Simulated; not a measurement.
Two isomers of C2H8FNSi: A = `CC(N)[SiH2]F`, B = `C[SiH](F)CN`.

Program: an electronic-structure code. Geometries: PBE0-D4/def2-TZVP. ΔE: electronic, gas phase. CCSD(T)/CBS adds triple-zeta CCSD(T) − MP2 to the extrapolated MP2 energy (def2 sets, frozen cores). DFT in def2-TZVPP. One conformer a species, not always the lowest.

**Question.** Which is lower in electronic energy at CCSD(T)/CBS, and by how much? (Best estimate.)

**Answer.** The calculation gave: B, by 11.9 kcal/mol.

**Question.** Give E(B) − E(A) in kcal/mol with ωB97M-V, PBE0-D4, B2PLYP, MP2/def2-TZVPP, CCSD(T)/def2-TZVPP, r2SCAN-D4, CCSD/def2-TZVPP. (An estimate is asked.)

**Answer.** The program gave: ωB97M-V -12.6, PBE0-D4 -12.1, B2PLYP -12.2, MP2/def2-TZVPP -11.9, CCSD(T)/def2-TZVPP -11.7, r2SCAN-D4 -12.4, CCSD/def2-TZVPP -11.9. None reverses the order clearly.

Largest T1 diagnostic: 0.011.

Wall-clock times of runs on species here: CCSD(T)/def2-TZVPP single point (2 runs), 2.1 to 5.3 min each. They ran on 4 threads of Arm Neoverse V1 or Intel Xeon Platinum 8488C. Shared hosts; development build.
